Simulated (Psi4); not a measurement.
Cl₃OSi, charge -1, singlet, at a GFN2-xTB geometry (a state made from the parent by changing its charge) (a gas-phase anion, which may not be bound at this level), atoms displaced at random by about 0.05 Å a coordinate. Base run: PBE0/STO-3G in Psi4.

The Psi4 input:
```
memory 2 GB

molecule mol {
-1 1
O    -0.084315   -0.023475    1.968175
Si    0.066531   -0.026747    0.383010
Cl    1.673772   -0.575417   -0.507613
Cl   -0.352825    1.872557   -0.398039
Cl   -1.449157   -1.220222   -0.333538
}

set {
  basis sto-3g
  reference rks
}

optimize('pbe0')
print_variables()
```

Each row names what was changed in the base input (with any setting that the change needs).

```csv
change,ΔE vs base (kJ/mol),optimiser steps,core-seconds (rough)
base,0.00,8,40
step_type = sd,-0.02,33,100
opt_coordinates = cartesian,-0.04,14,50
g_convergence = gau_loose,-0.04,7,30
opt_coordinates = both,-0.05,15,70
intrafrag_hess = simple,-0.01,10,30
g_convergence = nwchem_loose,-0.04,7,30
```

A gas-phase anion may not be bound at this level; its values then depend on the basis.
